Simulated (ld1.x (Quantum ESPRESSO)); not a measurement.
## erbium: ultrasoft pseudisation with PBE, non-relativistic reference atom.

ld1.x (Quantum ESPRESSO) 7.5 was run on this input:

```
&input
   title='Er', zed=68., rel=0, dft='PBE', iswitch=3,
   config='[Xe] 4f11 5d0 6s0 6p0',
   nld=4, rlderiv=2.50, eminld=-17.0, emaxld=5.0, deld=0.04
 /
 &inputp
   pseudotype=3, tm=.true., lloc=-1, rcloc=2.00,
   nlcc=.true., new_core_ps=.true.,
   which_augfun='PSQ', rmatch_augfun_nc=.true.,
   file_pseudopw='Er.UPF', file_wfcaegen='ae.wfc', file_wfcncgen='nc.wfc', file_beta='beta', file_chi='chi', file_wfcusgen='us.wfc'
 /
8
5S  1  0   2.00   0.00  1.70  2.30  0.0
6S  2  0   0.00   0.00  1.70  2.30  0.0
5P  2  1   6.00   0.00  1.85  2.00  0.0
6P  3  1   0.00   0.00  1.85  2.00  0.0
4D  3  2  10.00   0.00  0.80  0.85  0.0
5D  4  2   0.00   0.00  0.80  0.85  0.0
4F  4  3  11.00   0.00  0.55  0.65  0.0
4F  4  3   0.00   1.60  0.55  0.65  0.0
 &test
   configts(1)='4d10 4f11 5s2 5p6 5d0 6s0 6p0'
 /
```

Command:

```bash
ld1.x < Er.in > Er.out
```

Resulting log (shortened: banner, matrices, multipoles, cross overlaps and the repeated all-electron block are left out):

```
[... start of the log left out ...]
     s(5P/5P) =  1.000000  <r> =   1.4749  <r2> =    2.4584  r(max) =   1.2911
     s(4D/4D) =  1.000000  <r> =   0.5836  <r2> =    0.3948  r(max) =   0.5120
     s(4F/4F) =  1.000000  <r> =   0.7361  <r2> =    0.6968  r(max) =   0.4993
     s(5D/5D) =  1.000000  <r> =   2.0485  <r2> =    4.8335  r(max) =   1.6787
     s(6S/6S) =  1.000000  <r> =   3.1210  <r2> =   10.8296  r(max) =   2.9095
     s(6P/6P) =  1.000000  <r> =   3.5729  <r2> =   14.2387  r(max) =   3.2969

     ------------------------ End of All-electron run ------------------------

     --------------------- Generating US pseudopotential ---------------------

      Generating local potential from pseudized AE potential:
      Matching radius rcloc =   2.0000

      Local pseudo, rcloc= 2.025 Estimated cut-off energy=     5.68 Ry

      Computing core charge for nlcc:

       r > 0.33 : true rho core
      Core charge pseudized with two Bessel functions
      Integrated core pseudo-charge :  28.29
      Wfc-us  5S rcutus= 2.294  Estimated cut-off energy=    10.73 Ry
      Wfc-us  6S rcutus= 2.294  Estimated cut-off energy=    22.03 Ry
      Wfc-us  5P rcutus= 2.025  Estimated cut-off energy=    20.36 Ry
      Wfc-us  6P rcutus= 2.025  Estimated cut-off energy=    36.20 Ry
      Wfc-us  4D rcutus= 0.844  Estimated cut-off energy=   168.63 Ry
      Wfc-us  5D rcutus= 0.844  Estimated cut-off energy=   286.22 Ry
      Wfc-us  4F rcutus= 0.657  Estimated cut-off energy=   358.12 Ry
      Wfc-us  4F rcutus= 0.657  Estimated cut-off energy=   375.97 Ry

 %%%%%%%%%%%%%%%%%%%%%%%%%%%%%%%%%%%%%%%%%%%%%%%%%%%%%%%%%%%%%%%%%%%%%%%%%%%%%%
     Error in routine find_q (1):
     too many iterations
 %%%%%%%%%%%%%%%%%%%%%%%%%%%%%%%%%%%%%%%%%%%%%%%%%%%%%%%%%%%%%%%%%%%%%%%%%%%%%%

     stopping ...
```

The run stopped because no Bessel wave vectors were found that match the logarithmic derivative at the chosen radius.

The run took about 0.1 s on one core of a shared server CPU.
